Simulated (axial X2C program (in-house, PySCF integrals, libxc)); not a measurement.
## Worked dissociation energy of HsC: r2SCAN0, scalar-relativistic

All values were computed with an axial X2C code built on PySCF integrals. Spin-free means the one-electron spin-free X2C Hamiltonian. Basis: Hs dyall-cv3z [14s16p12d9f4g], C dyall-v3z [7s6p2d1f] (cores contracted in-house); Gaussian nuclei, density fitting, unrestricted open shells. Masses: Hs 270 u (mass number), C 12.000 u.

Molecular state: M_S = 1, Λ = 0 (beyond evenly filled blocks: δ+α, δ-α).

* E(Hs) (2M_S = 4, M_L = 0): -42613.767108 hartree
* E(C) (2M_S = 2, M_L = 0): -37.850827 hartree
* E(HsC) at Re: -42651.845766 hartree
* ωe: 1139.5 cm⁻¹
* ωexe: 6.54 cm⁻¹

**Question.** Work out De and D0.

**Answer.** De = -42613.767108 + (-37.850827) − (-42651.845766) = 0.22783 hartree = 6.200 eV. The zero-point energy is ωe/2 − ωexe/4 = 568 cm⁻¹ = 0.070 eV, so D0 = 6.129 eV.

The state is a single determinant with fixed occupations, the lowest that a limited PBE0 search found. De is counted from the lowest determinant-based energies of the atoms at the same level, without counterpoise correction. PBE0 can misorder states that lie within some tenths of an eV, so this need not be the ground state of the molecule. The nearest other spin-free determinant of the search, M_S = 0, Λ = 4, lies 0.83 eV up at the distance of the search. The determinant is spin-polarised beyond a pure state at some levels (its spin-free form has ⟨S²⟩ too high), which makes Re and μ there less reliable. With spin–orbit coupling the lowest determinant has another configuration, so this spin-free state is a model.

Each atomic determinant is the lowest at this level and need not be a pure term. Totals compare only within one Hamiltonian and basis.

Run time: the run behind this (2 atoms in its input) took 16 s of wall time on 2 threads of Intel Xeon 6975P-C (Granite Rapids). The host was shared with other jobs.
